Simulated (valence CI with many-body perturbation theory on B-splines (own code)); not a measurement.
# Energy levels of Cf92+

Calculated by valence CI with perturbative core correlation (CI+MBPT): four valence electrons over a frozen Dirac-Fock core [He], radial functions for each j: 11 s, 11 p, 10 d, 8 f, 5 g, 2 h, with the one-electron correlation potential Σ1, the two-electron term Σ2, the three-electron term Σ3, Breit, model QED; selected CI, second order for the rest, scaled by the run's own slope (own B-spline code, finite nucleus).

No measured spectrum was set against this ion. As an estimate, large intervals hold to a few tenths of a per cent, small ones and those within an open d or f shell to about a per cent. Among the levels kept, up to 990 cm⁻¹ of a level comes from second order outside the variational space, and about a tenth of that is noise between levels of different J, which matters for small intervals.

Levels 46 to 90 of 160, with energies above the lowest level, (2s^2 2p1/2^2) J=0. "Leading %" is the weight of the configuration and term that name the level; weights of strongly mixed levels are sums over their largest components and can fall short. In the jj column 3d3/2^4 stands for four electrons in 3d with j = 3/2. Lifetimes count E1, E2, E3, M1 and M2 decay at the calculated energies, and are blank where another channel may lead or the interval is too uncertain; long ones can be off by a factor of two.

```tsv
No.	Configuration	Term	J	E (eV)	Leading %	Lifetime	Second component	Leading jj
46	2s2p²3s	³D	3	26857	65	1.38 fs	35 % 2s2p²3s ⁵P	2s 2p1/2 2p3/2 3s (100 %)
47	2s2p²3s	³P	1	26861	62	719 as	21 % 2s2p²3s ⁵P	2s 2p1/2 2p3/2 3s (99 %)
48	2s2p²3s	³D	2	26900	37	742 as	37 % 2s2p²3s ³P	2s 2p1/2 2p3/2 3s (100 %)
49	2s2p²3p	⁵P°	1	26962	39	1.39 fs	30 % 2s2p²3p ⁵D°	2s 2p1/2 2p3/2 3p1/2 (100 %)
50	2s2p²3p	⁵D°	2	26973	44	782 as	19 % 2s2p²3p ³D°	2s 2p1/2 2p3/2 3p1/2 (100 %)
51	2s2p²3s	³D	1	26988	49	609 as	44 % 2s2p²3s ¹P	2s 2p1/2 2p3/2 3s (100 %)
52	2s2p²3s	³P	0	26990	100	594 as		2s 2p1/2 2p3/2 3s (100 %)
53	2s2p²3p	³D°	3	27002	32	539 as	29 % 2s2p²3p ³F°	2s 2p1/2 2p3/2 3p1/2 (100 %)
54	2s2p²3s	¹D	2	27004	40	1.11 fs	35 % 2s2p²3s ³P	2s 2p1/2 2p3/2 3s (100 %)
55	2s2p²3s	³P	1	27005	75	1.23 fs	14 % 2s2p²3s ⁵P	2s 2p1/2 2p3/2 3s (100 %)
56	2s2p²3p	³P°	2	27078	44	712 as	15 % 2s2p²3p ³D°	2s 2p1/2 2p3/2 3p1/2 (100 %)
57	2s2p²3p	³D°	1	27121	58	512 as	7 % 2s2p²3p ⁵D°	2s 2p1/2 2p3/2 3p1/2 (100 %)
58	2s2p²3p	³F°	2	27122	43	800 as	22 % 2s2p²3p ¹D°	2s 2p1/2 2p3/2 3p1/2 (100 %)
59	2s2p²3p	³P°	0	27122	50	471 as	27 % 2s2p²3p ⁵D°	2s 2p1/2 2p3/2 3p1/2 (100 %)
60	2s2p²3p	¹P°	1	27209	29	656 as	20 % 2s2p²3p ³D°	2s 2p1/2 2p3/2 3p1/2 (99 %)
61	2p³3s	³P°	2	27471	49	1.41 fs	23 % 2p³3s ⁵S°	2p1/2^2 2p3/2 3s (99 %)
62	2p³3s	¹P°	1	27485	33	711 as	27 % 2p³3s ³D°	2p1/2^2 2p3/2 3s (98 %)
63	2p³3p	³D	2	27606	26	327 as	20 % 2p³3p ³F	2p1/2^2 2p3/2 3p1/2 (99 %)
64	2p³3p	³P	1	27607	33	325 as	19 % 2p³3p ⁵P	2p1/2^2 2p3/2 3p1/2 (99 %)
65	2s²2p4s	³P°	0	28023	100	1.39 fs		2s^2 2p1/2 4s (100 %)
66	2s²2p4s	³P°	1	28026	67	1.28 fs	33 % 2s²2p4s ¹P°	2s^2 2p1/2 4s (100 %)
67	2s²2p4p	³D	1	28080	74	2.31 fs	22 % 2s²2p4p ¹P	2s^2 2p1/2 4p1/2 (100 %)
68	2s²2p4p	³P	0	28105	67	2.36 fs	33 % 2s²2p4p ¹S	2s^2 2p1/2 4p1/2 (100 %)
69	2s²2p3p	³D	3	28259	99	16.3 fs		2s^2 2p3/2 3p3/2 (99 %)
70	2s²2p3p	¹P	1	28261	55	15.9 fs	37 % 2s²2p3p ³S	2s^2 2p3/2 3p3/2 (99 %)
71	2s²2p3p	³P	2	28306	66	16.0 fs	33 % 2s²2p3p ¹D	2s^2 2p3/2 3p3/2 (99 %)
72	2s²2p3p	¹S	0	28348	66	12.8 fs	33 % 2s²2p3p ³P	2s^2 2p3/2 3p3/2 (99 %)
73	2s²2p3d	³D°	2	28387	52	171 as	21 % 2s²2p3d ¹D°	2s^2 2p3/2 3d3/2 (99 %)
74	2s²2p3d	³F°	3	28396	53	188 as	37 % 2s²2p3d ¹F°	2s^2 2p3/2 3d3/2 (99 %)
75	2s²2p3d	³P°	1	28404	54	149 as	39 % 2s²2p3d ³D°	2s^2 2p3/2 3d3/2 (99 %)
76	2s²2p3d	³P°	0	28416	99	190 as		2s^2 2p3/2 3d3/2 (99 %)
77	2s2p²4s	⁵P	1	28483	38	1.32 fs	33 % 2s2p²4s ³S	2s 2p1/2^2 4s (100 %)
78	2s2p²4s	³P	0	28501	67	1.40 fs	33 % 2s2p²4s ¹S	2s 2p1/2^2 4s (100 %)
79	2s2p²4p	³P°	0	28542	54	2.30 fs	38 % 2s2p²4p ⁵D°	2s 2p1/2^2 4p1/2 (100 %)
80	2s2p²4p	³P°	1	28543	33	825 as	19 % 2s2p²4p ⁵D°	2s 2p1/2^2 4p1/2 (100 %)
81	2s2p²3p	⁵D°	3	28591	50	9.22 fs	32 % 2s2p²3p ⁵P°	2s 2p1/2 2p3/2 3p3/2 (100 %)
82	2s2p²3p	³P°	1	28607	28	1.16 fs	26 % 2s2p²3p ⁵P°	2s 2p1/2 2p3/2 3p3/2 (100 %)
83	2s2p²3p	³D°	2	28629	46	1.23 fs	16 % 2s2p²3p ⁵P°	2s 2p1/2 2p3/2 3p3/2 (100 %)
84	2s2p²3p	³F°	4	28629	65	23.0 fs	34 % 2s2p²3p ⁵D°	2s 2p1/2 2p3/2 3p3/2 (99 %)
85	2s2p²3p	³P°	0	28653	77	762 as	14 % 2s2p²3p ⁵D°	2s 2p1/2 2p3/2 3p3/2 (100 %)
86	2s2p²3p	³P°	2	28656	49	1.24 fs	18 % 2s2p²3p ¹D°	2s 2p1/2 2p3/2 3p3/2 (100 %)
87	2s2p²3p	³D°	3	28673	56	1.24 fs	24 % 2s2p²3p ¹F°	2s 2p1/2 2p3/2 3p3/2 (99 %)
88	2s2p²3p	¹P°	1	28679	43	692 as	13 % 2s2p²3p ³D°	2s 2p1/2 2p3/2 3p3/2 (100 %)
89	2s2p²3d	⁵F	2	28710	43	535 as	18 % 2s2p²3d ³P	2s 2p1/2 2p3/2 3d3/2 (100 %)
90	2s2p²3d	⁵D	1	28717	45	653 as	22 % 2s2p²3d ⁵F	2s 2p1/2 2p3/2 3d3/2 (100 %)
```

Cost: the calculation behind this took 94 s of wall time on one thread of Arm Neoverse V1. The host was shared, so the time is rough.
